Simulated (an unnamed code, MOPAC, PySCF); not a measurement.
adamantane-like cage (HGe)3(isopropylGe)O6, neutral singlet in the gas phase. 

Cartesian coordinates (Å):
```xyz
23

Ge     0.2038    -0.1308     0.1694
Ge     0.2149    -2.0784    -2.1644
Ge    -2.0367    -0.0754    -1.8885
Ge    -1.8261    -2.3902     0.0494
O      1.1372    -1.0559    -1.0427
O     -0.9755     0.8209    -0.7839
O     -0.7782    -1.3486     1.0349
O     -2.8670    -1.2895    -0.8852
O     -0.7558    -3.1662    -1.1429
O     -0.9541    -0.9974    -2.9601
H      1.0924    -2.8260    -3.1521
H     -3.0007     0.8148    -2.6520
H     -2.6167    -3.3926     0.8708
C      1.2807     0.9819     1.3192
C      2.1067     1.9464     0.4725
C      0.3858     1.6840     2.3370
H      1.9534     0.2799     1.8413
H      2.7513     2.5653     1.1175
H      1.4581     2.6264    -0.1018
H      2.7527     1.4144    -0.2419
H     -0.3331     2.3533     1.8388
H     -0.1869     0.9662     2.9431
H      0.9939     2.2976     3.0214
```
Charge 0, multiplicity 1.

All levels are single points at this geometry (PBE0-D3(BJ)/def2-SVP); Pople sets use spherical d functions. Orbital energies aren't observables, and empty levels follow the basis.

```tsv
level	HOMO (eV)	LUMO (eV)	gap (eV)	dipole (D)	vertical IE, Delta-SCF (eV)
B3LYP-D3(BJ)/def2-SVP in the unnamed code	-8.18	-0.26	7.91	1.53	–
CAM-B3LYP-D3(BJ)/def2-SVP in the unnamed code	-9.74	1.09	10.83	1.46	–
PBE-D3(BJ)/def2-SVP in the unnamed code	-6.86	-0.96	5.90	1.60	–
HF/STO-3G in PySCF	-7.79	8.91	16.70	0.53	–
AM1 in MOPAC	-10.30	-0.42	9.88	0.24	–
PM3 in MOPAC	-9.55	0.28	9.83	0.71	–
PM6 in MOPAC	-10.14	0.28	10.42	0.99	–
PM7 in MOPAC	-8.98	0.43	9.41	1.13	–
```

The unnamed code is a program for electronic structure.
